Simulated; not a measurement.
A nudged elastic band was laid between two geometries of F2H2OSi + H3P (10 atoms, charge 0, multiplicity 1).

Theory: RKS CAM-B3LYP-D4/def2-SVP.

* movable images: 9
* climbing image: yes
* spring: 5.0 eV/Å²
* optimiser: quadratic models (default)
* start path: through a guess of the saddle point
* force threshold: 0.03 eV/Å
* iteration limit: 60
* end points: relaxed

First end point:

```xyz
10
Properties=species:S:1:pos:R:3
Si -0.353 0.215 -0.003
H -0.063 0.508 1.399
F 1.009 0.081 -0.849
F -1.141 1.440 -0.681
O -1.232 -1.152 -0.101
H -1.534 -1.487 -0.953
P 2.011 -2.867 1.272
H 0.623 -2.854 0.952
H 2.316 -1.841 0.335
H 1.855 -1.954 2.355
```

Last end point:

```xyz
10
Properties=species:S:1:pos:R:3
Si 0.212 -0.529 -0.490
H 0.512 0.115 2.890
F 0.976 0.450 -1.503
F -0.383 0.379 0.703
O -1.015 -1.169 -1.356
H -1.707 -1.680 -0.924
P 1.697 -1.925 0.423
H 0.688 -2.626 1.146
H 1.652 -2.811 -0.692
H 0.861 -0.113 3.529
```

**Question.** Which bonds break or form, and what moves?

**Answer.** Bonds broken: Si1–H2, P7–H10. Bonds formed: Si1–P7, H2–H10. F2H2OSi + H3P becomes F2H3OPSi + H2.

**Question.** What energy profile does the band end with?

**Answer.** The run converged. The highest image is number 6 of 0 to 10, 298.3 kJ/mol above the first end and 271.8 kJ/mol above the last; the last end lies 26.5 kJ/mol above the first. The profile has 2 maxima (images 2, 6) with wells between them (image 4): this band takes more than one step, which may be the mechanism or a detour left from its start path. Neighbouring images differ by up to 2.9 eV, so the band resolves the path poorly. A vibrational analysis at the climbing image gives one clearly imaginary mode, 1308i cm⁻¹: a first-order saddle point. The orbitals stay closed-shell, which can raise the energy where a bond breaks towards radicals; this wasn't checked here.

```tsv
image	path coordinate (Å)	energy (kJ/mol)	Si1–H2 (Å)	P7–H10 (Å)	Si1–P7 (Å)
0	0.00	0.0	1.46	1.42	4.09
1	1.26	0.7	1.46	1.42	4.37
2	2.52	9.0	1.47	1.43	4.39
3	3.78	7.5	1.47	1.43	4.34
4	5.05	5.3	1.47	1.43	4.06
5	6.31	22.1	1.47	1.43	3.53
6	7.58	298.3	1.69	1.86	2.64
7	8.66	121.5	2.37	2.31	2.30
8	9.75	40.5	2.97	2.77	2.25
9	10.83	27.1	3.29	3.59	2.23
10	11.92	26.5	3.45	3.69	2.23
```

**Question.** What is the geometry of the highest image?

**Answer.** 
```xyz
10
Properties=species:S:1:pos:R:3
Si 0.053 -0.173 0.152
H 0.218 0.227 1.789
F 1.356 0.266 -0.678
F -0.776 1.214 0.127
O -1.101 -1.172 -0.417
H -0.856 -2.100 -0.500
P 1.519 -2.181 1.028
H 0.448 -3.116 0.945
H 1.924 -2.271 -0.328
H 0.707 -0.607 1.608
```

Run time: 9.2 min on 4 threads of Arm Neoverse V1, with other jobs on the host, peak memory 0.25 GiB.
